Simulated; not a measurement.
Species: Fe. Configuration: [Ne] 3s2 3p5 3d7 4s2 (not the ground configuration).

Method: scalar-relativistic Kohn-Sham, exchange-only PBE, spin-polarised, spherical densities, finite nucleus; open shells are filled with parallel spins first; Fermi nuclear charge, rms radius 3.7377 fm; computed with a radial shooting solver on a logarithmic mesh with Libxc functionals.

Energy parts (eV):
part                  energy
total             -34546.374
kinetic            34986.755
electron-nucleus  -82640.495
Hartree            14588.139
exchange           -1480.772

Orbitals (lengths in bohr, moments of r in powers of bohr; <r^-3> diverges for s and p1/2):
orbital,occ.,eigenvalue (eV),<r>,<r^-3>
1s up,1,-7003.916,0.05845,-
1s down,1,-7003.432,0.05845,-
2s up,1,-821.3249,0.2670,-
2s down,1,-819.3651,0.2666,-
2p up,3,-700.4081,0.2355,481.4
2p down,3,-698.6452,0.2351,482.5
3s up,1,-96.3002,0.8072,-
3s down,1,-90.8029,0.8123,-
3p up,3,-62.2823,0.8515,60.83
3p down,2,-56.9666,0.8610,59.51
3d up,5,-9.2325,1.082,5.193
3d down,2,-4.8371,1.212,4.661
4s up,1,-5.0171,2.945,-
4s down,1,-4.3461,3.154,-

The highest occupied level is 4s down at -4.346 eV. The spin density at the nucleus is 0.408 e/bohr^3 (1s -0.604, 2s -1.597, 3s 1.453, 4s 1.157). The electron density at the nucleus is 1.522e+04 e/bohr^3 (large components only). The density falls to 0.001 e/bohr^3 at r = 4.49 bohr.

The calculation behind this needed 0.2 s on one thread (processor not recorded).
